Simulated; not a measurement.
Ra+, configuration [Rn] 7s1 (the NIST ground configuration).

All-electron calculation, Dirac Kohn-Sham, BLYP, spin-unpolarised, spherical densities, finite nucleus; Fermi nuclear charge, rms radius 5.7211 fm. Program: a radial shooting solver on a logarithmic mesh with Libxc functionals.

Energy parts (hartree):
total: -25039.7345
kinetic: 29962.2528
electron-nucleus: -63991.3158
Hartree: 9431.9303
exchange-correlation: -442.6018

Orbitals (lengths in bohr, moments of r in powers of bohr):
orbital  occ.  eigenvalue (hartree)      <r^2>
1s1/2       2             -3818.784  0.0002965
2s1/2       2             -701.3165   0.004399
2p1/2       2             -675.8125   0.003055
2p3/2       4             -562.7809   0.004226
3s1/2       2             -174.0731    0.02844
3p1/2       2             -162.3754    0.02565
3p3/2       4             -136.6481    0.03185
3d3/2       4             -117.6169    0.02404
3d5/2       6             -112.2806    0.02570
4s1/2       2             -42.83227     0.1336
4p1/2       2             -37.61522     0.1340
4p3/2       4             -31.06484     0.1629
4d3/2       4             -22.61410     0.1647
4d5/2       6             -21.39726     0.1742
4f5/2       6             -10.33432     0.1749
4f7/2       8             -10.03180     0.1799
5s1/2       2              -9.05839     0.6001
5p1/2       2              -7.11440     0.6628
5p3/2       4              -5.67555     0.8107
5d3/2       4              -2.84842      1.093
5d5/2       6              -2.64435      1.164
6s1/2       2              -1.47567      3.144
6p1/2       2              -0.96054      4.115
6p3/2       4              -0.75168      5.290
7s1/2       1              -0.28251      20.69

The highest occupied level is 7s1/2 at -7.688 eV. Summed over all electrons, <r^2> = 79.39 bohr^2, which gives a Langevin (diamagnetic) susceptibility term of -62.9 x 10^-6 cm^3/mol. The electron density at the nucleus is 4.436e+06 e/bohr^3. For comparison, the ionisation energy in NIST's Atomic Spectra Database is 10.147 eV (measured). In exact Kohn-Sham theory the highest level is minus the ionisation energy, but local and semilocal functionals leave it too shallow, through self-interaction and a potential that decays too fast; potentials with the right tail come closer.

Beside tabulated values, note that spin-unpolarised runs miss the spin-polarisation part of the exchange energy of open shells.

Run time: the calculation behind this took 0.23 s of wall time on one thread (processor not recorded).
